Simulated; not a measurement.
Reactions of `[F][SnH2][AsH2]`.

Program: an electronic-structure code. Geometries: PBE0-D4/def2-TZVP. ΔE: electronic, gas phase. CCSD(T)/CBS is the MP2 limit (def2-TZVPP, def2-QZVPP) plus CCSD(T) − MP2 in def2-TZVPP, frozen cores. This one scheme is used for every species. Functionals use def2-TZVPP. Elements past krypton have def2 core potentials. For As, Sn outer-core shells are correlated without core-valence functions, which leaves a few kJ/mol of doubt a bond. Scalar relativity is left out up to krypton. One conformer a species, not always the lowest.

```json
{"reaction": "`[F][SnH2][AsH2]` + `C=C(N)OC` → `C=[C](N)[SnH2][F]` + `CO[AsH2]`", "PBE-D4 (eV)": "0.74", "ωB97X-V (eV)": "0.69", "CCSD(T)/CBS(def2) (eV)": "0.67"}
{"reaction": "`[F][SnH2][AsH2]` + CH₃SH → `CS[AsH2]` + `[F][SnH3]`", "PBE-D4 (eV)": "0.44", "ωB97X-V (eV)": "0.42", "CCSD(T)/CBS(def2) (eV)": "0.50"}
{"reaction": "`[F][SnH2][AsH2]` + `BC#N` → `B[AsH2]` + `N#[C][SnH2][F]`", "PBE-D4 (eV)": "0.78", "ωB97X-V (eV)": "0.66", "CCSD(T)/CBS(def2) (eV)": "0.67"}
{"reaction": "`[F][SnH2][AsH2]` + `CO[SiH](C)[SiH3]` → `C[SiH]([SiH3])[AsH2]` + `C[O][SnH2][F]`", "PBE-D4 (eV)": "0.80", "ωB97X-V (eV)": "0.87", "CCSD(T)/CBS(def2) (eV)": "0.86"}
{"reaction": "`[F][SnH2][AsH2]` + `CO[SiH]([SiH3])S` → `[SiH3][SiH](S)[AsH2]` + `C[O][SnH2][F]`", "PBE-D4 (eV)": "0.93", "ωB97X-V (eV)": "0.99", "CCSD(T)/CBS(def2) (eV)": "0.98"}
{"reaction": "`[F][SnH2][AsH2]` + `BC(C)F` → `C[CH](F)[SnH2][F]` + `B[AsH2]`", "PBE-D4 (eV)": "0.65", "ωB97X-V (eV)": "0.67", "CCSD(T)/CBS(def2) (eV)": "0.65"}
{"reaction": "`[F][SnH2][AsH2]` + H–F → `[F][SnH2][F]` + arsine", "PBE-D4 (eV)": "0.04", "ωB97X-V (eV)": "-0.12", "CCSD(T)/CBS(def2) (eV)": "0.04"}
{"reaction": "`[F][SnH2][AsH2]` + `CN[SiH3]` → `CN([SiH3])[AsH2]` + `[F][SnH3]`", "PBE-D4 (eV)": "1.00", "ωB97X-V (eV)": "0.89", "CCSD(T)/CBS(def2) (eV)": "0.98"}
{"reaction": "`[F][SnH2][AsH2]` + `C=CCN[SiH3]` → `[SiH3]N[AsH2]` + `C=C[CH2][SnH2][F]`", "PBE-D4 (eV)": "0.35", "ωB97X-V (eV)": "0.26", "CCSD(T)/CBS(def2) (eV)": "0.25"}
{"reaction": "`[F][SnH2][AsH2]` + `CCB1CC1` → `[AsH2]CB1CC1` + `[CH3][SnH2][F]`", "PBE-D4 (eV)": "0.27", "ωB97X-V (eV)": "0.28", "CCSD(T)/CBS(def2) (eV)": "0.23"}
```

Largest T1 diagnostic: 0.014, for `N#[C][SnH2][F]`.

Wall times of runs on species here (2 to 15 atoms): PBE-D4/def2-TZVPP single point (28 runs), 0.2 to 14 s each on 2 to 4 threads, plus one NVIDIA H100 GPU for 2 of the runs; wB97X-V/def2-TZVPP single point (28 runs), 0.4 to 25 s each on 2 to 4 threads, plus one NVIDIA H100 GPU for 2 of the runs; PBE0-D4/def2-TZVP relaxation (28 runs), 0.76 s to 4.1 min each on 2 to 4 threads, plus one NVIDIA H100 GPU for 2 of the runs; PBE0-D4/def2-TZVP vibrational analysis (20 runs), 1.2 s to 10 min each on 2 to 4 threads. They ran on various AMD EPYC, Arm Neoverse and Intel Xeon processors (where recorded). Some hosts and some GPUs were shared with other jobs. The program was a development build.
